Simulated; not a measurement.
Values are calculated unless marked as measured or tabulated.
Task: The mean radii <r> (bohr) of the occupied orbitals of an atom or ion are listed with their occupations. Code: a radial shooting solver on a logarithmic mesh with Libxc functionals. Model: scalar-relativistic Kohn-Sham, AM05, spin-polarised, spherical densities, point nucleus.

| orbital | occ. | <r> |
|---|---|---|
| 1s | 2 | 0.01138 |
| 2s | 2 | 0.04778 |
| 2p | 6 | 0.04635 |
| 3s | 2 | 0.1239 |
| 3p | 6 | 0.1312 |
| 3d | 10 | 0.1202 |
| 4s | 2 | 0.2654 |
| 4p | 6 | 0.2919 |
| 4d | 10 | 0.3014 |
| 4f | 14 | 0.2898 |
| 5s | 2 | 0.5340 |
| 5p | 6 | 0.6103 |
| 5d | 10 | 0.7021 |
| 6s | 2 | 1.169 |
| 6p | 6 | 1.501 |
| 5f | 14 | 0.9898 |
| 7s | 2 | 3.162 |

Name the element and its charge. Open shells, if any, are filled with parallel spins first.

Result: Z = 103, lawrencium, charge +1: Lr+ in [Rn] 5f14 7s2. The 1s radius gives Z: for a bare nucleus <r> = (2 gamma + 1)/(2Z) with gamma = sqrt(1 - (Z/c)^2), 0.01126 bohr for Z = 103, and screening makes it slightly larger (0.01138 here). The occupations add up to 102, and the charge is Z minus that.

The calculation behind this took 0.39 s (wall time) on one thread (processor not recorded).
